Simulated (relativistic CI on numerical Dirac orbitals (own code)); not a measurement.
**Line list: Forbidden lines, Mt LXXIII**

These numbers are calculated, not measured: Dirac-Coulomb-Breit CI, separate exchange-only KLI orbitals for each configuration, a model potential for QED, unscaled Slater integrals (own radial code, finite nucleus).

Configuration list (outside the closed core [Ar] 3d10): 4s2.4p6.4d, 4s2.4p6.4f, 4s2.4p5.4d2, 4s2.4p5.4d.4f, 4s.4p6.4d2, 4s.4p6.4d.4f, 4s2.4p6.5s, 4s2.4p6.5p, 4s2.4p5.4d.5s, 4s2.4p6.5d, 4s2.4p6.5f, 4s2.4p6.5g, 4p6.4d2.4f, 4s2.4p5.4d.5p, 4s.4p6.4f.5s, 4s2.4p5.4d.5d, 4s2.4p6.6s, 4p6.4d3, 4p5.4d4, 4p5.4d3.4f, 4p6.4d.4f2, 4p6.4f3, 4p5.4d2.4f2, 4p5.4d.4f3, 4p6.4f2.5s, 4s.4p6.4f2, 4s.4p5.4f3, 4s.4p6.4f.5p, 4s.4p5.4f2.5p, 4p6.4f2.5p. Double excitations out of closed p, d and f shells are left out; levels of such configurations are missing from the list, as are those of other unlisted configurations, and high levels can miss mixing partners. These lack a partner that the ground configuration has and come out too high: 4s2.4p5.4d.5s, 4s2.4p5.4d.5p, 4s2.4p5.4d.5d, 4s2.4p6.5d, 4s2.4p6.5f.

| λ vac (nm) | Lower | Upper | Type | A (s⁻¹) | log gf |
| --- | --- | --- | --- | --- | --- |
| 0.81333 | 4s2.4p5.4d2 4D°_3/2 [3] | 4s2.4p5.4d.5s 2F°_7/2 [188] | E2 | 2.86e+09 | -3.64 |
| 0.81689 | 4s2.4p5.4d2 4G°_9/2 [9] | 4s2.4p5.4d.5s 4F°_9/2 [215] | E2 | 7.52e+09 | -3.12 |
| 0.81696 | 4s2.4p6.4d 2D_3/2 [1] | 4s2.4p6.5s 2S_1/2 [135] | E2 | 2.79e+10 | -3.25 |
| 0.81698 | 4s2.4p5.4d2 4F°_5/2 [5] | 4s2.4p5.4d.5s 2F°_7/2 [188] | E2 | 6.84e+09 | -3.26 |
| 0.81769 | 4s2.4p5.4d2 2G°_7/2 [6] | 4s2.4p5.4d.5s 2F°_7/2 [188] | E2 | 1.22e+10 | -3.01 |
| 0.81803 | 4s2.4p5.4d2 4F°_7/2 [10] | 4s2.4p5.4d.5s 4F°_9/2 [215] | E2 | 7.62e+09 | -3.12 |
| 0.82647 | 4s2.4p5.4d2 2P°_3/2 [7] | 4s2.4p5.4d.5s 2F°_7/2 [188] | E2 | 4.05e+09 | -3.48 |
| 0.89728 | 4s2.4p5.4d2 4G°_9/2 [9] | 4s2.4p5.4d.5s 2F°_7/2 [188] | E2 | 5.26e+09 | -3.29 |
| 0.90144 | 4s2.4p5.4d2 4G°_11/2 [25] | 4s2.4p5.4d.5s 4F°_9/2 [215] | E2 | 1.46e+10 | -2.75 |
| 0.90208 | 4s2.4p6.4d 2D_5/2 [2] | 4s2.4p6.5s 2S_1/2 [135] | E2 | 3.44e+10 | -3.08 |
| 0.90245 | 4s2.4p5.4d2 2H°_11/2 [13] | 4s2.4p5.4d.5s 2F°_7/2 [188] | E2 | 1.62e+10 | -2.80 |
| 0.90318 | 4s2.4p5.4d2 2G°_7/2 [14] | 4s2.4p5.4d.5s 2F°_7/2 [188] | E2 | 4.01e+09 | -3.41 |
| 0.91175 | 4s2.4p5.4d2 2G°_9/2 [19] | 4s2.4p5.4d.5s 2F°_7/2 [188] | E2 | 4.01e+09 | -3.40 |
| 1.5538 | 4s2.4p5.4d.4f 4I_15/2 [82] | 4s2.4p5.4d.4f 2I_13/2 [171] | M1 | 2.24e+09 | -2.95 |
| 1.5602 | 4s2.4p5.4d2 4G°_11/2 [25] | 4s2.4p5.4d2 2G°_9/2 [123] | M1 | 2.34e+09 | -3.07 |
| 1.5728 | 4s2.4p5.4d2 2H°_11/2 [13] | 4s2.4p5.4d2 2H°_9/2 [115] | M1 | 2.31e+09 | -3.07 |
| 1.5773 | 4s2.4p5.4d2 2F°_7/2 [28] | 4s2.4p5.4d2 2F°_5/2 [125] | M1 | 2.46e+09 | -3.26 |
| 1.5774 | 4s2.4p5.4d2 4G°_9/2 [9] | 4s2.4p5.4d2 4G°_7/2 [111] | M1 | 1.88e+09 | -3.25 |
| 1.5924 | 4s2.4p5.4d.4f 2I_11/2 [35] | 4s2.4p5.4d.4f 4I_9/2 [136] | M1 | 2.27e+09 | -3.06 |
| 1.6012 | 4s2.4p5.4d2 2G°_9/2 [19] | 4s2.4p5.4d2 2H°_9/2 [115] | M1 | 1.09e+09 | -3.38 |

Terms are leading LS components. Brackets give the number of a level in order of energy, since labels repeat. The list gives strong lines, with weight on those to low levels, among the lowest 400 of 8273 levels, so that lines to higher ones, which can be the strongest, are missing. Levels whose partners in the same complex of configurations lie outside the list can be far off, and so can their lines. Rates are taken at the computed energies, electric ones in the length gauge.

At this charge energies of transitions that change n are usually good to better than 1 %, and those within a shell (Δn = 0) to a few per cent.

LS names give the leading component of a level, which can be under half, so a name can repeat, a term be missing and a line seem to break the LS rules.

Run time: the calculation behind this took 16 s on one thread of Arm Neoverse V2. The host was shared with other jobs.
